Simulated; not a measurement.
Reactions of C$_{2}$H$_{4}$ClFSi, SMILES `C=C[SiH](F)Cl`.

Program: an electronic-structure code. Geometries: PBE0-D4/def2-TZVP. ΔE: electronic, gas phase. CCSD(T)/CBS adds triple-zeta CCSD(T) − MP2 to the extrapolated MP2 energy (def2 sets, frozen cores). This one scheme is used for every species. Functionals use def2-TZVPP. One conformer a species, not always the lowest.

```csv
reaction,CCSD/CBS(def2) (kJ/mol),PBE0-D4 (kJ/mol)
`C=C[SiH](F)Cl` → `C=CF` + `[SiH]Cl`,422,413
`C=C[SiH](F)Cl` + acetaldehyde → `C=CC(C)=O` + `F[SiH2]Cl`,13,11
`C=C[SiH](F)Cl` + `C[SiH](S)Cl` → `C[Si@@H](Cl)S[Si@@H](F)Cl` + ethylene,-57,-62
`C=C[SiH](F)Cl` + `S[SiH2]Cl` → `C=C[SiH](F)S[SiH2]Cl` + HCl,35,28
`C=C[SiH](F)Cl` → `F[C@H]1[SiH2][C@@H]1Cl`,464,422
`C=C[SiH](F)Cl` → `C=CCl` + `F[SiH]`,375,379
`C=C[SiH](F)Cl` + `S[SiH2]Cl` → `C=C[SiH](Cl)S[SiH2]Cl` + H–F,74,58
`C=C[SiH](F)Cl` + H₂O → `C=C[SiH](O)Cl` + H–F,41,38
`C=C[SiH](F)Cl` + NH₃ → `C=C[SiH](N)Cl` + H–F,79,74
`C=C[SiH](F)Cl` + `BO` → `BO[SiH](F)C=C` + HCl,-1,10
```

Task: Give the CCSD(T)/CBS values in the same order. (Estimate.)

Result: The calculation gave: 423, 11, -59, 31, 459, 376, 67, 40, 77, 1 kJ/mol.

Largest T1 diagnostic: 0.015, for `F[SiH]`.

Wall times of runs on species here: PBE0-D4/def2-TZVP vibrational analysis (19 runs), 0.8 s to 2.9 min each. They ran on 2 to 4 threads of various AMD EPYC, Arm Neoverse and Intel Xeon processors (where recorded). Some shared hosts; development build.
